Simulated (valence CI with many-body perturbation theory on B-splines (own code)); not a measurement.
## Which ion has this spectrum?

A relativistic CI+MBPT calculation for an atom or ion with 71 electrons gives these levels (eV):

```csv
J,Parity,E,g
3/2,even,0.000,0.73
5/2,even,15.741,1.06
3/2,even,17.172,1.18
7/2,even,18.434,1.05
9/2,even,18.533,1.04
1/2,even,18.547,1.82
5/2,even,24.252,1.25
7/2,even,33.839,1.13
9/2,even,35.127,1.14
3/2,even,36.139,1.12
1/2,even,36.873,1.51
5/2,even,37.146,1.30
11/2,even,37.590,1.09
5/2,even,39.432,1.09
```

The energies are calculated, and their last digits are not significant.

(1) Which is it?
A. Fm29+
B. Cm25+
C. Es28+
D. Bk26+

Results:

(1) C. Es28+, ground level (5d3/2^3) J=3/2.

Cost: the calculation behind this needed 57 s of wall time on one thread of Intel Xeon at 2.3 GHz. The host was shared with other jobs.
